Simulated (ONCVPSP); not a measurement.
**Configuration tests for Cf (ONCV)**

ONCVPSP 4.0.1 input, shortened (lines: element, Z, core and valence counts, functional; n l f; lmax; l rc ep ncon nbas qcut; lloc lpopt rc5 dvloc0; l nproj debl; icmod fcfact rcfact), revPBE, non-relativistic:

```
  Cf 98.00   14    4  -102130      upf
    1    0    2.00
    2    0    2.00
    2    1    6.00
    3    0    2.00
    3    1    6.00
    3    2   10.00
    4    0    2.00
    4    1    6.00
    4    2   10.00
    4    3   14.00
    5    0    2.00
    5    1    6.00
    5    2   10.00
    5    3    9.00
    6    0    2.00
    6    1    6.00
    6    2    1.50
    7    0    1.50
    2
    0    2.80    0.00    3    8    5.40
    1    2.40    0.00    5    9    6.00
    2    2.45    0.00    4    7    4.20
    4    5    2.10    0.00
    0    2    3.20
    1    3    3.90
    2    2    1.80
    3    5.50    1.70
```

Energies are relative to the spin-unpolarised reference configuration 6s2 6p6 6d1.5 7s1.5; without spin polarisation the order of configurations can differ from experiment.

(1) Give the all-electron excitation energy and the error of the potential for: 6s2 6p6 6d1 7s2; 6s2 6p6 6d1 7s1; 6s2 6p6 6d1 7s0; 6s2 6p6 6d2 7s0.

Note: no bound ghost flagged; GHOST(+) flagged for s at 78.0 eV.

Answers

(1)

```
valence configuration  charge  ΔE all-electron (eV)  error AE − PS (meV)
      6s2 6p6 6d1 7s2       0                -0.111                 -9.6
      6s2 6p6 6d1 7s1      +1                 5.725                  -16
      6s2 6p6 6d1 7s0      +2                16.430                 -120
      6s2 6p6 6d2 7s0      +1                 5.221                  -35
```

The ONCVPSP run behind this took 5.5 s on one thread (processor not recorded).
